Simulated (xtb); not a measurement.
Intended: H8LiO4, charge +1, singlet, geometry from GFN2-xTB (such geometries of metal compounds can be far from the true shape), GFN2-xTB run with xtb.

The xtb input:
```
$ xtb mol.xyz --gfn 2 --chrg 1 --uhf 0 --json

# file mol.xyz
13

Li   -0.00000000   -0.00000000    0.00000000
O     1.56474128   -0.33763891   -0.97885944
H     1.81743891    0.06481306   -1.81266588
H     2.29587622   -0.91209539   -0.74108161
O     0.45257509    0.32010193    1.79256566
H     1.15256609    0.88211730    2.13204786
H     0.05001919   -0.08104729    2.56592516
O    -0.87446830    1.50184443   -0.70735395
H    -1.37706481    1.56104858   -1.52282219
H    -0.94335988    2.36896344   -0.30187222
O    -1.14284807   -1.48430744   -0.10635227
H    -1.42140690   -1.49833635   -0.03488980
H    -0.92409821   -2.35272921   -0.45138705
```

What the program printed (banner, timings and long lists left out):

```
   ID    Z sym.   atoms
    1    3 Li     1
    2    8 O      2, 5, 8, 11
    3    1 H      3, 4, 6, 7, 9, 10, 12, 13

           -------------------------------------------------
          |                Calculation Setup                |
           -------------------------------------------------

           -------------------------------------------------
          |                 G F N 2 - x T B                 |
           -------------------------------------------------

          ...................................................
          :                      SETUP                      :
          :.................................................:
          :  # basis functions                  28          :
          :  # atomic orbitals                  28          :
          :  # shells                           18          :
          :  # electrons                        32          :
          :  max. iterations                   250          :
          :  Hamiltonian                  GFN2-xTB          :
          :  restarted?                      false          :
          :  GBSA solvation                  false          :
          :  PC potential                    false          :
          :  electronic temp.          300.0000000     K    :
          :  accuracy                    1.0000000          :
          :  -> integral cutoff          0.2500000E+02      :
          :  -> integral neglect         0.1000000E-07      :
          :  -> SCF convergence          0.1000000E-05 Eh   :
          :  -> wf. convergence          0.1000000E-03 e    :
          :  Broyden damping             0.4000000          :
          :  net charge                          1          :
          :  unpaired electrons                  0          :
          ...................................................

 iter      E             dE          RMSdq      gap      omega  full diag
   1    -20.2699463 -0.202699E+02  0.948E+00    2.68       0.0  T
   2    -20.4862529 -0.216307E+00  0.395E+00    8.15       1.0  T
   3    -20.4934449 -0.719208E-02  0.169E+00    9.36       1.0  T
   4    -20.4936769 -0.231927E-03  0.329E-01    9.61       1.0  T
   5    -20.4937331 -0.562185E-04  0.775E-02    9.65       1.0  T
   6    -20.4937342 -0.108734E-05  0.240E-02    9.64       1.2  T
   7    -20.4937348 -0.650359E-06  0.360E-03    9.64       7.7  T
   8    -20.4937348 -0.110317E-07  0.860E-04    9.64      32.3  T
[...]
         :: total energy             -15.477117718035 Eh    ::
[...]
    10   1 H        0.807     0.327     0.645     1.261
    11   8 O        2.272    -0.619    25.560     6.828
    12   1 H        1.153     0.362     0.548     1.155
    13   1 H        0.810     0.326     0.648     1.264

 Mol. C6AA /au·bohr⁶  :        803.134666
 Mol. C8AA /au·bohr⁸  :      17009.101425
 Mol. α(0) /au        :         41.036089

Wiberg/Mayer (AO) data.
largest (>0.10) Wiberg bond orders for each atom

 ---------------------------------------------------------------------------
     #   Z sym  total        # sym  WBO       # sym  WBO       # sym  WBO
 ---------------------------------------------------------------------------
     1   3 Li   0.662 --     8 O    0.179     2 O    0.178     5 O    0.177
                            11 O    0.149
     2   8 O    1.967 --     4 H    0.892     3 H    0.892     1 Li   0.178
     3   1 H    0.892 --     2 O    0.892
     4   1 H    0.893 --     2 O    0.892
     5   8 O    1.968 --     6 H    0.893     7 H    0.893     1 Li   0.177
     6   1 H    0.894 --     5 O    0.893
     7   1 H    0.893 --     5 O    0.893
     8   8 O    1.969 --     9 H    0.893    10 H    0.893     1 Li   0.179
     9   1 H    0.894 --     8 O    0.893
    10   1 H    0.893 --     8 O    0.893
    11   8 O    1.917 --    13 H    0.884    12 H    0.879     1 Li   0.149
    12   1 H    0.869 --    11 O    0.879
    13   1 H    0.894 --    11 O    0.884
 ---------------------------------------------------------------------------

Topologies differ in total number of bonds
Writing topology from bond orders to xtbtopo.mol

molecular dipole:
                 x           y           z       tot (Debye)
 q only:        0.436       0.089      -0.094
   full:        0.334       0.083      -0.065       0.891
molecular quadrupole (traceless):
                xx          xy          yy          xz          yz          zz
 q only:       -2.280      -1.977       0.889       0.652       0.392       1.390
  q+dip:       -2.388      -1.967       0.722       0.867       0.224       1.667
   full:       -2.292      -1.813       0.794       0.811       0.255       1.497

           -------------------------------------------------
          | TOTAL ENERGY              -15.477117718035 Eh   |
          | GRADIENT NORM              29.454116428810 Eh/α |
          | HOMO-LUMO GAP               9.641968503252 eV   |
           -------------------------------------------------

normal termination of xtb
```

Problem. What went wrong, and how is it mended?

Solution. Atom 12 was placed far too close to atom 11. The run ends without an error, but with the wrong result: -15.47712 Eh against -20.31964 Eh for the correct input (4.84 Eh). Signs: gap 9.64 eV in place of 9.57 eV; gradient norm 29.454 Eh/bohr in place of 0.000 Eh/bohr. Mend: move it back to a bonding distance.
```diff
-H    -1.42140690   -1.49833635   -0.03488980
+H     -2.07137750    -1.53107049     0.13185595
```
